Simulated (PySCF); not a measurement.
These are ωB97X-D3(BJ)/def2-TZVP // PBE0-D3(BJ)/def2-SVP (PySCF) values and carry that method's errors. Isolated molecules, 0 K electronic values unless said otherwise. One relaxed conformer stands for a flexible species; it need not be the lowest. Delta-SCF ions had no search for a lower state. Excitations are Tamm–Dancoff values on a coarser integration grid. The basis has no diffuse functions, so Rydberg states are missing or too high.

Reference species (SMILES): `Bc1cc2cccccc-2c1` (neutral, multiplicity 1).

- S1–T1 gap (TDA): 0.55 eV
- vertical ionisation energy (Delta-SCF): 7.41 eV
- S1 excitation (TDA): 2.25 eV
- vertical electron affinity (Delta-SCF): 1.33 eV

Changed species: `Bc1cccc2cccc-2c1`.

**Question.** Predict the effect on the S1–T1 gap (TDA), vertical ionisation energy (Delta-SCF), S1 excitation (TDA) and vertical electron affinity (Delta-SCF).

**Answer.** the S1–T1 gap (TDA) hardly moves; the vertical ionisation energy (Delta-SCF) goes up by 0.14 eV, to 7.55 eV; the S1 excitation (TDA) rises by 0.43 eV, to 2.68 eV; the vertical electron affinity (Delta-SCF) decreases by 0.29 eV, to 1.04 eV.
